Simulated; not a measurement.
Species: the seaborgium ion Sg3+. Configuration: [Hg] 5f14 6p5.75 6d3 6f0.25 (fractional occupations, a model configuration). All-electron calculation, scalar-relativistic Kohn-Sham, PBE, spin-polarised, spherical densities, point nucleus; open shells are filled with parallel spins first (spin-orbit coupling, left out, can overturn this in heavy ions). Program: a radial shooting solver on a logarithmic mesh with Libxc functionals.

Local quantities along the radius. ELF = 1/(1 + alpha^2) is the electron localisation function; alpha = (tau - tau_W)/tau_unif compares the Pauli kinetic energy density with that of the uniform gas (summed over spins). tau is taken from the large components.

| r (bohr) | ELF | alpha |
|---|---|---|
| 0.0009123 | 1.000 | 0.01692 |
| 0.001256 | 1.000 | 0.02175 |
| 0.001744 | 0.999 | 0.02967 |
| 0.002421 | 0.998 | 0.04345 |
| 0.003361 | 0.995 | 0.06989 |
| 0.004666 | 0.984 | 0.1267 |
| 0.006425 | 0.937 | 0.2586 |
| 0.00892 | 0.739 | 0.5940 |
| 0.01238 | 0.407 | 1.207 |
| 0.01719 | 0.359 | 1.335 |
| 0.02386 | 0.615 | 0.7917 |
| 0.03286 | 0.753 | 0.5731 |
| 0.04562 | 0.564 | 0.8798 |
| 0.06332 | 0.352 | 1.356 |
| 0.0879 | 0.634 | 0.7599 |
| 0.1211 | 0.617 | 0.7876 |
| 0.168 | 0.335 | 1.409 |
| 0.2333 | 0.677 | 0.6909 |
| 0.3238 | 0.531 | 0.9394 |
| 0.4496 | 0.359 | 1.336 |
| 0.6191 | 0.645 | 0.7421 |
| 0.8594 | 0.482 | 1.038 |
| 1.193 | 0.500 | 0.9997 |
| 1.656 | 0.486 | 1.028 |
| 2.299 | 0.251 | 1.726 |
| 3.166 | 0.050 | 4.366 |
| 4.395 | 0.004 | 14.91 |
| 6.101 | 0.002 | 25.75 |
| 8.47 | 0.000 | 83.05 |

On this mesh the ELF has minima near r = 0.015, 0.063, 0.17, 0.38, 1.0 bohr, which separate the shells, and maxima near 0.033 (0.75), 0.10 (0.70), 0.27 (0.70), 0.62 (0.64), 1.4 (0.53).

Self-consistent cycle (total energy in hartree, residual of the potential): 1: -40497.12670, 3e+01; 2: -40528.87061, 2e+01; 3: -40532.85065, 2e+00; 4: -40531.68579, 1e+00; 5: -40531.85706, 2e-01; 6: -40531.88134, 4e-02; 7: -40531.88326, 2e-02; 8: -40531.88328, 2e-03; 9: -40531.88329, 3e-04; 10: -40531.88329, 9e-05; 11: -40531.88329, 8e-06; 12: -40531.88329, 2e-07; 13: -40531.88329, 7e-08; 14: -40531.88329, 2e-08.

Time and hardware: the calculation behind this took 0.4 s on one thread of Arm Neoverse V2. The host was shared with other jobs.
